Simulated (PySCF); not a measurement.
# Md(59+): ionisation energy

Md(59+) [Kr] 4d6 (5D) → Md(60+) [Kr] 4d5 (6S), as a difference of total energies. All numbers are calculated (PySCF 2.14, scalar relativity by spin-free X2C-1e, in an uncontracted even-tempered set (18 s from 9.2 bohr⁻², ratio 2.5; 14 p from 12 bohr⁻², ratio 2.5; 8 d from 12 bohr⁻², ratio 2.5; 4 f from 53 bohr⁻², ratio 2.7; 3 g from 79 bohr⁻², ratio 2.7)). Correlated levels: outer shells: [Ar] 3d10 frozen; virtual orbitals above 40 to 60 times the deepest correlated orbital energy dropped. The calculations carry no spin-orbit coupling.

```csv
method,ionisation energy (eV)
UHF,3872.7
LDA,3876.5
PBE,3876.8
PBE0,3876.3
r2SCAN,3875.4
MP2 (outer shells),3873.0
SCS-MP2 (outer shells),3873.1
```

Spin-orbit coupling is strong in these open shells (close to jj coupling). The scalar numbers leave it out and a first-order estimate fails, so it can dominate the gap to the real levels.

Breit and QED terms and the two-electron picture change are absent.

For comparison: 3845 ± 7 eV (theoretical estimate listed by NIST; NIST Atomic Spectra Database, ionization energies).
